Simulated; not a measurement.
Two members of one family (SiC nanocrystals, H-capped), computed with an electronic-structure code in the gas phase. A negative affinity means that the extra electron isn't bound at that geometry and level; within about 0.2 eV of zero the sign isn't settled. Binding counts from free atoms in the multiplicity of their measured ground term, without zero-point energy. Sets without diffuse functions give affinities that are too small. A dash marks a value that wasn't run or was left out as unsound. The structures are stationary points that may keep the symmetry of their start. Remarks come from the PBE and PBE0 runs and from stability tests at other levels; not every state was tested. A HOMO above zero means that the electron is unbound at that level and held by the basis, or that self-interaction error raises the level; the energy of removing that electron tells which. HOMO above LUMO (over both spins in singlets and doublets, within one spin in higher multiplets; at PBE or PBE0), or a gap under 0.15 eV within one spin, warns that the state may not be the lowest or that an electron is smeared out.

First: C16H36Si16, cut from zinc blende (singlet, charge 0, PBE-D4/def2-SVP geometry).

Cartesian coordinates in Å:
```
Si -0.128 -2.719 -1.851
Si 1.326 -2.679 0.920
Si 1.658 -0.332 -2.824
Si 3.113 -0.290 -0.053
Si -0.315 -2.408 3.579
Si -1.769 -2.452 0.800
Si 0.002 -0.080 -0.195
Si -3.110 0.167 -0.295
Si -1.639 0.180 2.439
Si -1.467 -0.102 -2.945
Si -1.340 2.531 -1.258
Si 1.455 -0.047 2.559
Si 3.241 2.345 1.642
Si 0.130 2.544 1.476
Si 1.787 2.301 -1.136
Si -2.981 2.801 1.401
C -1.689 -3.263 -0.914
C -0.298 -3.101 1.818
C 1.260 -3.479 -0.800
C 3.178 -0.918 -1.843
C 0.016 -0.811 -1.960
C 1.479 -0.783 0.797
C 1.914 1.550 -2.876
C 3.227 1.609 -0.101
C -3.125 -0.455 -2.089
C -0.171 -0.527 3.414
C -1.635 -0.554 0.677
C 0.146 1.825 -0.293
C -2.941 2.062 -0.340
C -1.501 2.071 2.328
C -1.439 1.797 -3.005
C 1.603 1.843 2.448
H -0.115 -3.281 -3.253
H 2.503 -3.214 1.703
H 1.655 -0.916 -4.217
H 4.267 -0.857 0.743
H 0.836 -2.961 4.383
H -1.594 -2.782 4.288
H -3.068 -2.804 1.487
H -4.390 -0.221 0.407
H -2.933 -0.194 3.125
H -1.441 -0.688 -4.337
H -1.205 4.034 -1.327
H 2.623 -0.603 3.341
H 4.409 1.815 2.438
H 3.367 3.848 1.587
H 0.243 4.048 1.397
H 1.880 3.807 -1.207
H -4.272 2.452 2.101
H -2.882 4.308 1.345
H -1.608 -4.362 -0.761
H -2.621 -3.092 -1.486
H -0.382 -4.212 1.869
H 1.009 -4.554 -0.660
H 2.248 -3.450 -1.298
H 3.324 -2.015 -1.883
H 4.070 -0.462 -2.327
H 2.950 1.727 -3.242
H 1.237 2.062 -3.586
H 4.179 1.882 -0.613
H -3.427 -1.519 -2.145
H -3.903 0.124 -2.637
H -0.177 -0.069 4.430
H -3.800 2.468 -0.923
H -1.481 2.479 3.365
H -0.642 2.201 -3.659
H -2.407 2.121 -3.450
H 1.562 2.255 3.484
```

| level | HOMO (eV) | LUMO (eV) | gap (eV) | vertical EA (eV) | binding per atom (eV) |
| --- | --- | --- | --- | --- | --- |
| PBE-D4/def2-SVP | -6.18 | -1.37 | 4.81 | 0.04 | 4.34 |
| r2SCAN-D4/def2-SVP | -6.47 | -1.20 | 5.27 | – | 4.30 |
| PBE0-D4/def2-SVP | -7.32 | -0.63 | 6.70 | -0.25 | 4.32 |

Remarks: HOMO above zero (-1 doublet), gap within one spin near zero at PBE or PBE0 (-1 doublet).

Second: C17H40Si17, cut from wurtzite (singlet, charge 0, PBE-D4/def2-SVP geometry).

```xyz
74

C     0.387   -3.900    1.998
Si   -0.062   -4.316    0.211
Si    2.399   -2.807   -0.907
C     0.493   -2.923   -0.954
Si   -0.047   -3.356   -2.723
C     0.416   -1.965   -3.914
Si   -0.264   -2.210    2.548
C    -2.169   -2.236    2.546
Si    2.248   -0.727    1.406
C     2.915   -1.077   -0.338
C     0.346   -0.841    1.365
Si   -0.244   -1.242   -0.408
Si   -2.862   -0.993    1.299
C    -2.155   -1.301   -0.437
Si    2.264    0.238   -1.543
C     0.360    0.128   -1.594
Si   -0.235   -0.275   -3.364
Si   -2.846   -0.023   -1.661
C    -2.138   -0.292   -3.396
Si    2.075    1.336    3.734
C     2.762    1.003    1.993
C     0.177    1.225    3.662
Si   -0.408    0.833    1.903
C    -2.317    0.744    1.829
Si    2.116    2.297    0.762
C     2.777    1.979   -0.989
C     0.212    2.200    0.721
Si   -0.394    1.799   -1.046
Si   -2.997    2.073    0.664
C    -2.303    1.689   -1.055
Si    2.105    3.280   -2.202
C     0.206    3.152   -2.227
Si   -0.514    3.870    1.264
C    -2.415    3.788    1.228
H    -0.028   -4.678    2.674
H     1.491   -3.926    2.109
H     0.576   -5.613   -0.222
H    -1.558   -4.502    0.105
H     2.964   -3.849    0.030
H     2.975   -3.095   -2.273
H     0.590   -4.660   -3.135
H    -1.544   -3.564   -2.761
H     1.522   -1.924   -4.009
H     0.009   -2.191   -4.923
H     0.249   -1.913    3.937
H    -2.532   -3.259    2.308
H    -2.558   -1.979    3.554
H     2.809   -1.757    2.362
H     4.028   -1.028   -0.316
H    -4.369   -1.078    1.255
H    -2.480   -2.311   -0.770
H     2.835   -0.029   -2.918
H     0.291    0.784   -4.304
H    -4.354   -0.114   -1.689
H    -2.501   -1.256   -3.812
H    -2.520    0.514   -4.060
H     2.629    0.317    4.699
H     2.509    2.704    4.197
H     3.873    1.055    2.022
H    -0.183    0.434    4.352
H    -0.273    2.183    3.995
H    -2.709    0.932    2.853
H     2.545    3.675    1.216
H     3.888    2.034   -0.972
H    -4.507    2.026    0.640
H    -2.686    2.447   -1.774
H     2.670    3.028   -3.577
H     2.538    4.656   -1.761
H    -0.145    2.923   -3.255
H    -0.244    4.124   -1.933
H    -0.025    4.210    2.651
H    -0.013    4.963    0.352
H    -2.828    4.006    2.236
H    -2.820    4.561    0.540
```

Problem. Estimate how these quantities change from the first to the second (second minus first).

Solution. 
```tsv
level	Δ HOMO (eV)	Δ LUMO (eV)	Δ gap (eV)	Δ vertical EA (eV)	Δ binding per atom (eV)
PBE-D4/def2-SVP	0.24	0.58	0.34	-0.54	-0.05
r2SCAN-D4/def2-SVP	0.25	0.60	0.35	–	-0.04
PBE0-D4/def2-SVP	0.26	0.61	0.35	-0.58	-0.05
```

Remarks: HOMO above zero (-1 doublet), gap within one spin near zero at PBE or PBE0 (-1 doublet).

Wall times with 68 to 74 atoms in the input: r2SCAN-D4/def2-SVP single point (2 runs), 5 to 7.5 s each; PBE-D4/def2-SVP single point (6 runs), 5.5 to 24 s each; PBE-D4/def2-SVP relaxation (2 runs), 21 to 25 s each; PBE0-D4/def2-SVP single point (8 runs), 9 to 62 s each. They ran on one NVIDIA H100 GPU, with 4 threads of AMD EPYC 7R13. Launch command: `dft run in.yaml --threads 4 --pin off --events-out ev --progress --plain --max-ram 46080MiB --backend cuda --devices 0, --max-vram 37GiB`. The times give a sense of scale, and aren't a controlled comparison. The hosts and some GPUs were shared, so the times are rough. The program was a development build.
